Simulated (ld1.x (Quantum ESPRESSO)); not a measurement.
## barium (Ba): TM pseudisation with PBE, fully relativistic reference atom.

ld1.x (Quantum ESPRESSO) 7.5 input, shortened:

```
&input
   title='Ba', zed=56., rel=2, dft='PBE', iswitch=3,
   config='[Xe] 5d0 6s0 6p0', rel_dist='average'
 /
 &inputp
   pseudotype=2, tm=.true., lloc=1,
   nlcc=.true., new_core_ps=.true., rcore=1.05
 /
3
5S  1  0   2.00   0.00  2.60  2.60  0.0
5D  3  2   0.00   0.00  2.25  2.25  0.0
5P  2  1   6.00   0.00  2.70  2.70  0.0
 &test
   configts(1)='5s2 5p6 5d0 6s0 6p0'
 /
```

Open shells are filled in proportion to 2j + 1 (rel_dist='average').

All-electron outer shells of the reference configuration (PBE, scalar-relativistic, ld1.x):

```json
{"shell": "4d", "level (eV)": "-102.16", "outermost node (bohr)": "0.32", "outermost maximum (bohr)": "0.70"}
{"shell": "5s", "level (eV)": "-45.98", "outermost node (bohr)": "0.80", "outermost maximum (bohr)": "1.47"}
{"shell": "5p", "level (eV)": "-30.91", "outermost node (bohr)": "0.86", "outermost maximum (bohr)": "1.67"}
{"shell": "5d", "level (eV)": "-12.91", "outermost node (bohr)": "0.99", "outermost maximum (bohr)": "2.31"}
{"shell": "6s", "level (eV)": "-12.34", "outermost node (bohr)": "1.93", "outermost maximum (bohr)": "3.62"}
{"shell": "6p", "level (eV)": "-8.98", "outermost node (bohr)": "2.26", "outermost maximum (bohr)": "4.26"}
```

What the tests gave:

```
Largest excitation error : -104 meV (all-electron minus pseudo) for 5s2 5p5 5d0 6s2 6p0, out of 7 test configurations
```

A Bessel basis up to 400 Ry misses an occupied level by 0.80 Ry, so cutoffs and ghosts were not judged. The potential misses its own reference levels by up to 1.4 eV, so it is not fit for use.

Generation and tests took about 1.8 s on one core of a shared server CPU.
